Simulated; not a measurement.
`OC(O)C[SiH3]` → `C[SiH2]C(O)O`  (isomerisation)

Program: an electronic-structure code. Geometries: PBE0-D4/def2-TZVP. ΔE: electronic, gas phase. CCSD(T)/CBS adds triple-zeta CCSD(T) − MP2 to the extrapolated MP2 energy (def2 sets, frozen cores). Functionals use def2-TZVPP. B3LYP here is the variant with VWN-RPA as its local correlation; programs differ in this. One conformer a species, not always the lowest.

| level | ΔE (kcal/mol) | difference from CCSD(T)/CBS |
| --- | --- | --- |
| PBE-D4 | -1.2 | -1.3 |
| r2SCAN-D4 | -0.5 | -0.6 |
| PBE0-D4 | -0.3 | -0.4 |
| B3LYP-D4 | -1.0 | -1.1 |
| ωB97X-V | 0.2 | 0.1 |
| ωB97M-V | -0.2 | -0.3 |
| B2PLYP | -0.7 | -0.8 |
| PBE | -1.6 | -1.7 |
| r2SCAN | -0.6 | -0.7 |
| PBE0 | -0.5 | -0.6 |
| B3LYP | -1.5 | -1.6 |
| HF/def2-TZVPP | 0.9 | 0.8 |
| MP2/def2-TZVPP | 0.6 | 0.5 |
| SCS-MP2/def2-TZVPP | 0.6 | 0.5 |
| CCSD/def2-TZVPP | 0.7 | 0.6 |
| CCSD(T)/def2-TZVPP | 0.7 | 0.6 |
| HF/def2-QZVPP | 0.8 | 0.7 |
| MP2/def2-QZVPP | 0.3 | 0.2 |
| SCS-MP2/def2-QZVPP | 0.3 | 0.2 |
| HF/CBS(def2) | 0.7 | 0.6 |
| MP2/CBS(def2) | 0.1 | 0.0 |
| CCSD/CBS(def2) | 0.1 | 0.0 |
| CCSD(T)/CBS | 0.1 | 0 |

Largest T1 diagnostic among the species: 0.011.

From PBE to PBE0 (25 % exact exchange), in def2-TZVPP and without D4, ΔE moves by +1.0 kcal/mol.

CCSD(T)/CBS has its own doubt, a few kJ/mol and more with outer-core shells, so smaller differences from it don't rank the levels.

Wall times of runs on species here (13 atoms): PBE-D4/def2-TZVPP single point (2 runs), 1.9 to 3.7 s each; B3LYP-D4/def2-TZVPP single point (2 runs), 3.9 to 8.5 s each; PBE0-D4/def2-TZVP relaxation (2 runs), 22 to 31 s each; PBE0-D4/def2-TZVP vibrational analysis, 3.5 min. They ran on 4 threads of Arm Neoverse V1 or Intel Xeon Platinum 8488C (where recorded). Some hosts were shared, and the program was a development build.
